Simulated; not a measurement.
```yaml
crystal:
  periodic: [false, false, false]
  atoms:
    - {symbol: K, position_ang: [-1.290954, -1.252777, -3.633008]}
    - {symbol: F, position_ang: [-1.295769, -1.280819, -1.118485]}
    - {symbol: K, position_ang: [-2.212072, -1.305289, 1.200524]}
    - {symbol: F, position_ang: [-1.162148, -1.217633, 3.409332]}
    - {symbol: F, position_ang: [-1.160094, 1.189398, -3.568924]}
    - {symbol: K, position_ang: [-1.301014, 1.382077, -1.073362]}
    - {symbol: F, position_ang: [-2.139249, 1.174870, 1.251072]}
    - {symbol: K, position_ang: [-1.276541, 1.277775, 3.534386]}
    - {symbol: F, position_ang: [1.156734, -1.188092, -3.569165]}
    - {symbol: K, position_ang: [1.299194, -1.381025, -1.073736]}
    - {symbol: F, position_ang: [2.141281, -1.175103, 1.249189]}
    - {symbol: K, position_ang: [1.280847, -1.280104, 3.532891]}
    - {symbol: K, position_ang: [1.287742, 1.254242, -3.632937]}
    - {symbol: F, position_ang: [1.293776, 1.281898, -1.118460]}
    - {symbol: K, position_ang: [2.212078, 1.305385, 1.199960]}
    - {symbol: F, position_ang: [1.166179, 1.215198, 3.410722]}
basis:
  gaussian: {orbitals: def2-TZVP, initial_orbitals: start.molden}
hamiltonian: {xc: pbe0, dispersion: d4}
scf: {omitted_lower_state_checks: [starts]}
output: {orbitals: {seedname: orbitals}}
```

The file start.molden holds the orbitals of an earlier run on this structure, at another level or in another basis.

```sh
$ dft run in.yaml --threads 4 --pin off --events-out ev --progress --plain --max-ram 6963MiB
```

(1) Does this run fit into the memory that it is given?

## Answers

(1) No. It has 512 basis functions, and the program plans for 9 GiB where 7 GiB are given.

Run time: the PBE0-D4/def2-TZVP single point behind this (16 atoms in its input) lasted 20 s of wall time on 4 threads of Arm Neoverse V1. The host was shared, so the time is rough. The program was a development build.
